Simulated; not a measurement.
A set of 12 reactions (ligand exchange), with CCSD(T)/CBS values in kJ/mol:

| reaction | ΔE |
| --- | --- |
| `CCOBO` + CH₃NH₂ → `CNBO` + `CCO` | 19.0 |
| `CB(F)[SeH]` + H₂Se → `CB([SeH])[SeH]` + H–F | 54.4 |
| `[SiH3][SbH][SiH3]` + `CCO` → `CC[O][SbH][SiH3]` + SiH₄ | 48.1 |
| `F[B]([AlH2])[SiH3]` + `[NH2][AlH2]` → `[AlH2][NH][AlH2]` + `FB[SiH3]` | -140.3 |
| `C=CB1C[SiH2]1` + HI → `IB1C[SiH2]1` + `C=C` | -50.2 |
| `[SiH3]O[SiH2]Br` + NH₃ → `N[SiH2]O[SiH3]` + HBr | 41.5 |
| `[SiH3][SbH][SiH3]` + CH₃OH → `C[O][SbH][SiH3]` + SiH₄ | 51.6 |
| `C=NB(F)Br` + HCl → `FB(Cl)Br` + `C=N` | -3.8 |
| `O[Si](O)(O)[O][Sn]([Cl])([Cl])[Cl]` + H₂S → `[SH][Sn]([Cl])([Cl])[Cl]` + `O[Si](O)(O)O` | -19.3 |
| `[CH3][Ge][NH2]` + H–F → `[CH3][Ge][F]` + NH₃ | -34.0 |
| `BC1=CB1` + `OCS` → `BSCO` + `B1C=C1` | -58.3 |
| `S[SiH2]S` + H₂Se → `S[SiH2][SeH]` + H₂S | -5.8 |

Gas-phase electronic energies from the program, PBE0-D4/def2-TZVP geometries. CCSD(T)/CBS adds triple-zeta CCSD(T) − MP2 to the extrapolated MP2 energy (def2 sets, frozen cores). This one scheme is used for every species. Functionals use def2-TZVPP. B3LYP here is the variant with VWN-RPA as its local correlation; programs differ in this. def2 core potentials past Kr. For Br, Ge, I, Sb, Se, Sn outer-core shells are correlated without core-valence functions, which leaves a few kJ/mol of doubt a bond. Scalar relativity is left out up to krypton. Each species was taken in one conformer, which may not be the lowest.

(1) Give the mean, mean absolute and largest difference (level minus CCSD(T)/CBS, kJ/mol) for: PBE-D4, r2SCAN-D4, PBE0-D4, B3LYP-D4, PBE, PBE0, HF/def2-TZVPP, MP2/def2-TZVPP, CCSD/def2-TZVPP, CCSD(T)/def2-TZVPP, HF/def2-QZVPP, SCS-MP2/def2-QZVPP, MP2/CBS(def2), CCSD/CBS(def2). (Estimate.)

The largest T1 diagnostic in the set is 0.015, for `F[B]([AlH2])[SiH3]` (customary mark 0.02).

CCSD(T)/CBS is a level of theory with its own doubt, and the functionals carry their triple-zeta basis error, so these figures describe this set and don't rank the functionals.

Results:

(1) The program gave:
```
             level  mean  mean absolute  largest
            PBE-D4   2.8            6.7     19.2
         r2SCAN-D4   1.7            4.5     14.0
           PBE0-D4   3.5            6.7     14.3
          B3LYP-D4   0.4            6.3     16.0
               PBE   2.2            7.9     19.5
              PBE0   3.0            7.8    -17.4
     HF/def2-TZVPP  -0.9           10.6     39.6
    MP2/def2-TZVPP  -1.2            3.6    -12.9
   CCSD/def2-TZVPP   0.5            3.0     11.2
CCSD(T)/def2-TZVPP   0.3            2.2      6.0
     HF/def2-QZVPP  -1.3           11.4     40.5
SCS-MP2/def2-QZVPP  -2.4            3.0    -10.4
     MP2/CBS(def2)  -1.6            4.8    -12.0
    CCSD/CBS(def2)   0.2            1.3      5.2
```

Wall times of runs on species here (2 to 14 atoms): PBE-D4/def2-TZVPP single point (41 runs), 0.2 to 13 s each on 2 to 5 threads, plus one NVIDIA H100 GPU for 2 of the runs; r2SCAN-D4/def2-TZVPP single point (41 runs), 0.45 to 14 s each on 2 to 5 threads, plus one NVIDIA H100 GPU for 2 of the runs; MP2/def2-QZVPP single point (26 runs), 2.6 to 26 s each on 2 to 5 threads, plus one NVIDIA H100 GPU for 4 of the runs; PBE0-D4/def2-TZVP vibrational analysis (37 runs), 1.2 s to 4.1 min each on 2 to 5 threads, plus one NVIDIA H100 GPU for 2 of the runs. They ran on various AMD EPYC, Arm Neoverse and Intel Xeon processors (where recorded). Some hosts and some GPUs were shared, and the program was a development build.
